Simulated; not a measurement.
Charge is removed step by step from the 4p3/2 level of neutral meitnerium, starting from [Ar] 3d10 4s2 4p(1/2: 2, 3/2: 4) 4d10 4f14 5s2 5p6 5d10 5f14 6s2 6p6 6d7 7s2. Calculated with a radial shooting solver on a logarithmic mesh with Libxc functionals: Dirac Kohn-Sham, PBE, spin-unpolarised, spherical densities, point nucleus; open shells fill j = l - 1/2 first.

removed (e) = 0: E - E(0) (eV) 0.000; eigenvalue (eV) -1799.4; E minus straight line (eV) 0.000
removed (e) = 0.25: E - E(0) (eV) 451.13; eigenvalue (eV) -1809.7; E minus straight line (eV) -3.929
removed (e) = 0.5: E - E(0) (eV) 904.85; eigenvalue (eV) -1820.1; E minus straight line (eV) -5.266
removed (e) = 0.75: E - E(0) (eV) 1361.2; eigenvalue (eV) -1830.7; E minus straight line (eV) -3.969
removed (e) = 1: E - E(0) (eV) 1820.2; eigenvalue (eV) -1841.5; E minus straight line (eV) 0.000

Removing the whole electron costs 1820.2 eV by Delta-SCF, against 1799.4 eV from minus the eigenvalue at the starting occupation. Slater's transition state (half an electron removed) gives 1820.1 eV. Integrating minus the eigenvalue over the occupation (Janak's theorem) gives 1820.2 eV. The mean slope of the eigenvalue, de/dn, is 42.1 eV per electron.

Cost: 5 timed runs behind this took 0.21 to 0.22 s of wall time each (median 0.22 s), on one thread (processor not recorded).
